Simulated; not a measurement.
Reactions of `O[SiH2]C[Si](O)(Cl)Cl`.

Calculated with an electronic-structure code (gas phase, PBE0-D4/def2-TZVP geometries, no zero-point term in ΔE). CCSD(T)/CBS is the MP2 limit (def2-TZVPP, def2-QZVPP) plus CCSD(T) − MP2 in def2-TZVPP, frozen cores. This one scheme is used for every species. DFT in def2-TZVPP. For Ga outer-core shells are correlated without core-valence functions, which leaves a few kJ/mol of doubt a bond. Scalar relativity is left out up to krypton. One conformer a species, not always the lowest. Close contacts that the SMILES don't draw, and that count in the energies: Ga···O 2.24 Å in `O[SiH2][CH2][GaH2]`.

```
                                                                         reaction  CCSD(T)/CBS(def2) (kJ/mol)
`O[SiH2]C[Si](O)(Cl)Cl` + `[Cl][GaH2]` → `O[Si](Cl)(Cl)Cl` + `O[SiH2][CH2][GaH2]`                           ?
                     `O[SiH2]C[Si](O)(Cl)Cl` + NH₃ → `NC[SiH2]O` + `O[SiH](Cl)Cl`                         125
                     `O[SiH2]C[Si](O)(Cl)Cl` + H₂S → `O[SiH2]CS` + `O[SiH](Cl)Cl`                          84
                `O[SiH2]C[Si](O)(Cl)Cl` + `CON` → `N[Si](O)(Cl)Cl` + `COC[SiH2]O`                           ?
                `O[SiH2]C[Si](O)(Cl)Cl` + `OBS` → `O[Si](O)(Cl)Cl` + `O[SiH2]CBS`                          24
`O[SiH2]C[Si](O)(Cl)Cl` + `N[SiH](F)Cl` → `O[SiH2]C[SiH](O)Cl` + `N[Si](F)(Cl)Cl`                           5
```

Task: Fill in the missing values. (Best estimate.)

Result: Computed: `O[SiH2]C[Si](O)(Cl)Cl` + `[Cl][GaH2]` → `O[Si](Cl)(Cl)Cl` + `O[SiH2][CH2][GaH2]`: +39.9 kJ/mol; `O[SiH2]C[Si](O)(Cl)Cl` + `CON` → `N[Si](O)(Cl)Cl` + `COC[SiH2]O`: -154.9 kJ/mol.

Largest T1 diagnostic: 0.013, for `OBS`.

Wall-clock times of runs on species here (3 to 13 atoms): PBE0-D4/def2-TZVPP single point (18 runs), 0.25 to 8.5 s each on 2 to 4 threads, plus one NVIDIA H100 GPU for 2 of the runs; PBE0-D4/def2-TZVP vibrational analysis (13 runs), 2.9 s to 2.7 min each on 2 to 4 threads, plus one NVIDIA H100 GPU for one of the runs. They ran on various AMD EPYC and Arm Neoverse processors (where recorded). Some hosts and some GPUs were shared, so the times are rough. The program was a development build.
